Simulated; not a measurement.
Input (CCSD(T)/aug-cc-pV(D+d)Z): A basis named .json is the Basis Set Exchange file of that set.

Input:
```yaml
crystal:
  periodic: [false, false, false]
  atoms:
    - {symbol: F, position_ang: [-1.11635281, -0.58424810, 0.02514002]}
    - {symbol: S, position_ang: [0.00367170, 0.66425688, -0.02689781]}
    - {symbol: F, position_ang: [1.10982535, -0.59665303, 0.02267831]}
basis:
  gaussian:
    orbitals: aug-cc-pV_D+d_Z.json
magnetization: {spin_polarized: true, initial_magnetization: 2}
correlation: {method: ccsd_t, electrons: outside_noble_gas}
output: {forces: true}
```

End of the output:

```
cycle   5  -15.32499798 eV  change    2.0e-4 eV  update   5.2e-4
cycle   6  -15.32536829 eV  change   -3.7e-4 eV  update   2.1e-4
cycle   7  -15.32545076 eV  change   -8.2e-5 eV  update   1.1e-4
cycle   8  -15.32553691 eV  change   -8.6e-5 eV  update   3.7e-5
cycle   9  -15.32555127 eV  change   -1.4e-5 eV  update   1.8e-5
cycle  10  -15.32555691 eV  change   -5.6e-6 eV  update   5.3e-6
cycle  11  -15.32555811 eV  change   -1.2e-6 eV  update   2.0e-6
cycle  12  -15.32555867 eV  change   -5.6e-7 eV  update   8.0e-7
perturbative correction -0.51244656 eV, -0.0188320636 hartree
the calculation of the forces begins
Total energy: -16242.18352163 eV, -596.8892350726 hartree
Atom 0 at    -1.116353    -0.584248     0.025140 Å, force    -0.485713    -0.605330     0.025154 eV/Å
Atom 1 at     0.003672     0.664257    -0.026898 Å, force     0.006722     1.216035    -0.049241 eV/Å
Atom 2 at     1.109825    -0.596653     0.022678 Å, force     0.478991    -0.610705     0.024087 eV/Å
Dipole moment:     0.002254     0.407768    -0.016512 e Å
```
